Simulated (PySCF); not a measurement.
# A single-point calculation

[Ra(H2O)3]2+ (singlet). PySCF 2.14.0, RKS TPSSh, Ra CRENBL with ECP78, O def2-SVP, H def2-SVP; non-relativistic Hamiltonian with scalar-relativistic core potentials where named; density fitting; no spin-orbit coupling. Purpose: level TPSSh.

```python
mol = gto.M(atom='''
Ra    -0.00000    -0.00000    -0.00000
O      2.74301    -0.00002    -0.00000
H      3.35369    -0.67812     0.35998
H      3.35371     0.67806    -0.35998
O     -1.37149     2.37553     0.00000
H     -1.08958     3.24344     0.35998
H     -2.26407     2.56536    -0.35998
O     -1.37153    -2.37551     0.00000
H     -2.26411    -2.56532     0.35998
H     -1.08963    -3.24342    -0.35998''',
    basis={'Ra': 'CRENBL', 'O': 'def2-SVP', 'H': 'def2-SVP'},
    ecp={'Ra': 'CRENBL'},
    charge=2, spin=0)
mf = dft.RKS(mol, xc='TPSSH')
mf.grids.atom_grid = (75, 302)
mf = mf.density_fit()  # fitting sets: Ra AutoAux, O def2-universal-JKFIT, H def2-universal-JKFIT
mf.conv_tol = 1e-08; mf.max_cycle = 55
mf.kernel(dm0)  # dm0: converged density of the relaxed state
mf.nuc_grad_method().kernel()
```

Run from Python with OMP_NUM_THREADS=2; the lines above give its settings. Where DIIS fails, smearing, a level shift and second-order steps follow.
It took 9.1 s on 2 threads of Arm Neoverse V1, on a shared host, from an already converged density.

Task: Where do the frontier levels lie, over both spins?

Result: HOMO -16.82 eV, LUMO -9.21 eV. 

Task: What are the Mulliken charges and spins?

Result: 
```csv
atom,charge (e),spin (e)
Ra1,1.561,0.000
O2,-0.364,0.000
H3,0.255,0.000
H4,0.255,0.000
O5,-0.364,0.000
H6,0.255,0.000
H7,0.255,0.000
O8,-0.364,0.000
H9,0.255,0.000
H10,0.255,0.000
```

Task: What forces act on the atoms (eV/Å)?

Result: 
```
Ra   0.00  0.00  0.00
O    0.26  0.00  0.00
H   -0.13  0.15 -0.08
H   -0.13 -0.15  0.08
O   -0.13  0.22  0.00
H   -0.07 -0.19 -0.08
H    0.20 -0.04  0.08
O   -0.13 -0.22  0.00
H    0.20  0.04 -0.08
H   -0.07  0.19  0.08
```
Forces carry noise of the integration grid, about 0.01 to 0.03 eV/Å.

The geometry was relaxed with TPSS (Ra CRENBL with ECP78, O def2-SVP, H def2-SVP).
